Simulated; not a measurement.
Values are calculated unless marked as measured or tabulated.
All-electron atom: Ne+ in [He] 2s2 2p5. Code: a radial shooting solver on a logarithmic mesh with Libxc functionals. Model: non-relativistic Kohn-Sham, PW91, spin-unpolarised, spherical densities, point nucleus.

Normalised radial functions P(r) = r R(r), r in bohr:

| r | 1s | 2p |
|---|---|---|
| 0.01143 | 0.6203 | 0.0038 |
| 0.01269 | 0.6797 | 0.0047 |
| 0.01408 | 0.7438 | 0.0057 |
| 0.01562 | 0.8127 | 0.0070 |
| 0.01733 | 0.8864 | 0.0085 |
| 0.01923 | 0.9651 | 0.0104 |
| 0.02134 | 1.0486 | 0.0127 |
| 0.02368 | 1.1366 | 0.0154 |
| 0.02607 | 1.2217 | 0.0185 |
| 0.02892 | 1.3176 | 0.0224 |
| 0.03209 | 1.4166 | 0.0272 |
| 0.03561 | 1.5178 | 0.0329 |
| 0.03951 | 1.6201 | 0.0397 |
| 0.04384 | 1.7221 | 0.0479 |
| 0.04865 | 1.8220 | 0.0576 |
| 0.05398 | 1.9179 | 0.0692 |
| 0.0599 | 2.0074 | 0.0828 |
| 0.06646 | 2.0879 | 0.0988 |
| 0.07375 | 2.1568 | 0.1176 |
| 0.08118 | 2.2073 | 0.1376 |
| 0.09007 | 2.2452 | 0.1626 |
| 0.09995 | 2.2627 | 0.1914 |
| 0.1109 | 2.2573 | 0.2242 |
| 0.1231 | 2.2266 | 0.2614 |
| 0.1365 | 2.1693 | 0.3032 |
| 0.1515 | 2.0846 | 0.3496 |
| 0.1681 | 1.9732 | 0.4006 |
| 0.1865 | 1.8369 | 0.4559 |
| 0.207 | 1.6789 | 0.5151 |
| 0.2278 | 1.5177 | 0.5726 |
| 0.2528 | 1.3317 | 0.6368 |
| 0.2805 | 1.1403 | 0.7018 |
| 0.3113 | 0.9506 | 0.7661 |
| 0.3454 | 0.7694 | 0.8276 |
| 0.3832 | 0.6030 | 0.8844 |
| 0.4252 | 0.4560 | 0.9338 |
| 0.4718 | 0.3315 | 0.9734 |
| 0.5236 | 0.2308 | 1.0007 |
| 0.5809 | 0.1531 | 1.0139 |
| 0.6446 | 0.0964 | 1.0115 |
| 0.7096 | 0.0597 | 0.9949 |
| 0.7873 | 0.0334 | 0.9613 |
| 0.8736 | 0.0174 | 0.9126 |
| 0.9694 | 0.0084 | 0.8503 |
| 1.076 | 0.0037 | 0.7769 |
| 1.193 | 0.0015 | 0.6951 |
| 1.324 | 0.0005 | 0.6082 |
| 1.469 | 0.0002 | 0.5194 |
| 1.63 | 0.0001 | 0.4322 |
| 1.809 | 0.0000 | 0.3497 |
| 1.991 | 0.0000 | 0.2801 |
| 2.21 | 0.0000 | 0.2136 |
| 2.452 | 0.0000 | 0.1575 |
| 2.721 | 0.0000 | 0.1118 |
| 3.019 | 0.0000 | 0.0756 |
| 3.35 | 0.0000 | 0.0483 |

1s: eigenvalue -852.80 eV, 0 radial nodes, <r> = 0.158 bohr, 90 % of the charge inside 0.283 bohr. 2p: eigenvalue -32.413 eV, 0 radial nodes, <r> = 0.883 bohr, 90 % of the charge inside 1.52 bohr.

Run time: the run behind this took 0.05 s of wall time on one thread of Arm Neoverse V2. The host was shared, so the time is rough.
